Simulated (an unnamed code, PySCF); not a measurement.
System: C$_{5}$H$_{8}$, charge 0, multiplicity 1. 
Coordinates optimised at B3LYP-D3(BJ)/def2-TZVP (unnamed code):
```
C
C 1 1.3390
H 2 1.0858 1 117.29
H 1 1.0862 2 117.83 3 0.00
C 1 1.4510 4 115.37 2 180.00
C 5 1.3352 1 123.78 4 0.00
H 6 1.0816 5 121.69 1 -180.00
H 6 1.0840 7 116.95 5 -180.00
H 5 1.0844 6 118.57 7 0.00
C 2 1.4949 3 115.19 1 180.00
H 10 1.0884 2 113.08 3 180.00
H 10 1.0941 11 107.94 9 122.64
H 10 1.0941 11 107.94 12 114.72
```

Total electronic energies in hartree. Valence correlation only, unless marked. Spin-orbit coupling is left out. No relativistic terms. CBS(X,Y): correlation extrapolated as X^-3; Hartree-Fock from the larger set. The bracket is a focal-point correction in the basis named.

The Hartree-Fock reference is unstable (checked in the largest basis), which strains HF and MP2. 

| level | program | energy (Eh) |
|---|---|---|
| HF/cc-pVTZ | unnamed code | -194.02695 |
| RI-HF/aug-cc-pVTZ | unnamed code | -194.02855 |
| RI-HF/cc-pVQZ | unnamed code | -194.03931 |
| PBE-D4/def2-TZVPD | unnamed code + dftd4 | -195.11228 |
| BLYP-D4/def2-TZVPD | unnamed code + dftd4 | -195.29737 |
| B97M-V/def2-TZVPD | unnamed code | -195.38364 |
| B3LYP-D3(BJ)/def2-TZVPD | unnamed code + dftd3 | -195.40550 |
| PBE0/def2-TZVP | unnamed code | -195.13031 |
| BHLYP-D4/def2-TZVPD | unnamed code + dftd4 | -195.26117 |
| r2SCAN0/def2-TZVPD | unnamed code | -195.23231 |
| M06-2X/def2-TZVPD | PySCF | -195.27867 |
| HSE06/def2-TZVPD | unnamed code | -195.11906 |
| CAM-B3LYP-D3(BJ)/def2-TZVPD | unnamed code + dftd3 | -195.26692 |
| CAM-B3LYP/def2-TZVPD | unnamed code | -195.26006 |
| LC-wPBE/def2-TZVPD | unnamed code | -195.23677 |
| wB97M-V/def2-TZVPD | unnamed code | -195.26934 |
| B2PLYP/def2-TZVPD | unnamed code | -195.18704 |
| RI-MP2/CBS(cc-pVTZ,cc-pVQZ) | unnamed code | -194.9531 |
| CCSD/STO-3G | unnamed code | -191.97130 |
| CCSD/cc-pVDZ | unnamed code | -194.70950 |
| CCSD/cc-pVTZ | unnamed code | -194.89760 |
| CCSD(T)/6-31G | unnamed code | -194.39769 |
| RI-MP2/CBS(cc-pVTZ,cc-pVQZ)+[CCSD(T)-MP2]/cc-pVTZ | unnamed code | -195.0379 |

Totals of different functionals don't rank their quality; only differences between species are comparable.
